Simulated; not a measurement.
Values are calculated unless marked as measured or tabulated.
Cf66+, configuration [Ar] 3d10 4s2 4p2.

Level of theory: scalar-relativistic Kohn-Sham, SCAN, spin-polarised, spherical densities, finite nucleus; open shells are filled with parallel spins first (spin-orbit coupling, left out, can overturn this in heavy ions); meta-GGA in the generalised Kohn-Sham scheme; Fermi nuclear charge, rms radius 5.84 fm (estimated from 0.836 A^(1/3) + 0.57 fm) (a radial shooting solver on a logarithmic mesh with Libxc functionals).

Energy parts (eV):
part                       energy
total                  -790125.85
kinetic                 975370.15
electron-nucleus      -1876781.23
Hartree                 121129.04
exchange-correlation     -9843.81

Orbitals (lengths in bohr, moments of r in powers of bohr):
| orbital | occ. | eigenvalue (eV) | <r^4> |
|---|---|---|---|
| 1s up | 1 | -139888.6 | 1.389e-07 |
| 1s down | 1 | -139885.1 | 1.389e-07 |
| 2s up | 1 | -30234.48 | 0.00001823 |
| 2s down | 1 | -30232.26 | 0.00001823 |
| 2p up | 3 | -25319.26 | 0.00001772 |
| 2p down | 3 | -25315.92 | 0.00001772 |
| 3s up | 1 | -10717.98 | 0.0005970 |
| 3s down | 1 | -10715.17 | 0.0005963 |
| 3p up | 3 | -9349.301 | 0.0007263 |
| 3p down | 3 | -9345.858 | 0.0007245 |
| 3d up | 5 | -8320.412 | 0.0005441 |
| 3d down | 5 | -8316.258 | 0.0005426 |
| 4s up | 1 | -5264.196 | 0.008176 |
| 4s down | 1 | -5241.613 | 0.008159 |
| 4p up | 2 | -4750.548 | 0.01019 |

The highest occupied level is 4p up at -4750.5 eV. Spin moment in Bohr magnetons: 2. The spin density at the nucleus is -49.5 e/bohr^3 (1s -111.0, 2s 72.8, 3s 210.4, 4s -221.7). Summed over all electrons, <r^2> = 0.6982 bohr^2, which gives a Langevin (diamagnetic) susceptibility term of -0.553 x 10^-6 cm^3/mol. For comparison, the ionisation energy in NIST's Atomic Spectra Database is 5100 eV (theoretical). In exact Kohn-Sham theory the highest level is minus the ionisation energy, but local and semilocal functionals leave it too shallow, through self-interaction and a potential that decays too fast; potentials with the right tail come closer.

Empty levels of this run are not shown, since the potential may be unsettled where no density lies.

The calculation behind this took 0.29 s on one thread (processor not recorded).
